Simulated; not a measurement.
The numbers below are computed, except where a source is named.
Hf2+, 70 electrons, occupied as [Kr] 4d10 4f14 5s1.75 5p6 5d2 5f0.25 (fractional occupations, a model configuration).

Code: a radial shooting solver on a logarithmic mesh with Libxc functionals. Model: scalar-relativistic Kohn-Sham, exchange-only PBE, spin-polarised, spherical densities, finite nucleus; open shells are filled with parallel spins first (spin-orbit coupling, left out, can overturn this in heavy ions); Fermi nuclear charge, rms radius 5.347 fm.

Energy parts (Ry):
| part | energy |
|---|---|
| total | -30140.9388 |
| kinetic | 33022.2072 |
| electron-nucleus | -74272.4797 |
| Hartree | 11715.0497 |
| exchange | -605.7160 |

Orbitals (lengths in bohr, moments of r in powers of bohr):
\begin{tabular}{lrrr}
orbital & occ. & eigenvalue (Ry) & <r^4> \\ \hline
1s up & 1 & -4798.286 & 6.623e-07 \\
1s down & 1 & -4798.284 & 6.623e-07 \\
2s up & 1 & -821.6747 & 0.0001007 \\
2s down & 1 & -821.6680 & 0.0001007 \\
2p up & 3 & -721.7983 & 0.00007815 \\
2p down & 3 & -721.7928 & 0.00007815 \\
3s up & 1 & -188.1501 & 0.003732 \\
3s down & 1 & -188.1487 & 0.003732 \\
3p up & 3 & -158.3013 & 0.003987 \\
3p down & 3 & -158.2996 & 0.003987 \\
3d up & 5 & -122.9310 & 0.003093 \\
3d down & 5 & -122.9272 & 0.003093 \\
4s up & 1 & -38.87096 & 0.08915 \\
4s down & 1 & -38.86580 & 0.08912 \\
4p up & 3 & -29.07659 & 0.1189 \\
4p down & 3 & -29.07130 & 0.1187 \\
4d up & 5 & -16.40986 & 0.1800 \\
4d down & 5 & -16.40228 & 0.1794 \\
5s up & 1 & -6.16824 & 3.117 \\
5s down & 0.75 & -6.08198 & 3.048 \\
5p up & 3 & -3.85702 & 6.386 \\
5p down & 3 & -3.74509 & 6.233 \\
4f up & 7 & -2.46341 & 0.9532 \\
4f down & 7 & -2.43963 & 0.8866 \\
5d up & 2 & -1.34941 & 46.25 \\
5d down & 0 & -1.20892 & 46.64 \\
5f up & 0.25 & -0.38542 & 3068 \\
\end{tabular}

The highest occupied level is 5f up at -5.244 eV. The configuration is held as typed, so some empty levels lie below it. The electron density at the nucleus is 1.282e+06 e/bohr^3 (large components only). The density falls to 0.001 e/bohr^3 at r = 3.77 bohr.

Cost: the run behind this needed 0.31 s of wall time on one thread (processor not recorded).
